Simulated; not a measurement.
Input (PBE0/def2-TZVPD):

Input:
```yaml
crystal:
  periodic: [false, false, false]
  atoms:
    - {symbol: Ti, position_ang: [1.12684954, -0.41087601, 0.01085392]}
    - {symbol: O, position_ang: [2.11951871, -0.39208638, -1.26634104]}
    - {symbol: Br, position_ang: [-1.19276684, 0.34788467, 0.28262691]}
basis:
  gaussian:
    orbitals: def2-TZVPD
hamiltonian:
  xc: {name: PBE0}
total_charge: -1
```

End of the output:

```
integrals: 0.08 GiB planned
1146 factors; their error is unknown
mean field: 0.68 GiB planned
mean field evaluation 1: about -95193.4893 eV, gradient 3.7e1 eV
mean field evaluation 2: about -95085.3891 eV, gradient 2.8e2 eV
mean field evaluation 4: about -95195.5790 eV, gradient 1.6e1 eV
mean field evaluation 8: about -95196.0929 eV, gradient 5.1e-1 eV
mean field evaluation 16: about -95196.5349 eV, gradient 1.7e-3 eV
mean field -95196.53488912 eV, -3498.4081306461 hartree, gradient 1.3e-5 eV, S^2 0.000000; 1 other end points of the search recorded, 0 dependent functions left out
reference -95196.53492624 eV, -3498.4081320104 hartree; 33, 33 occupied and 112, 112 virtual orbitals, 1146 factors
Total energy: -95196.53492624 eV, -3498.4081320104 hartree
```

This state (charge -1, singlet) is run at the relaxed geometry of the species with charge 0 and multiplicity 2.
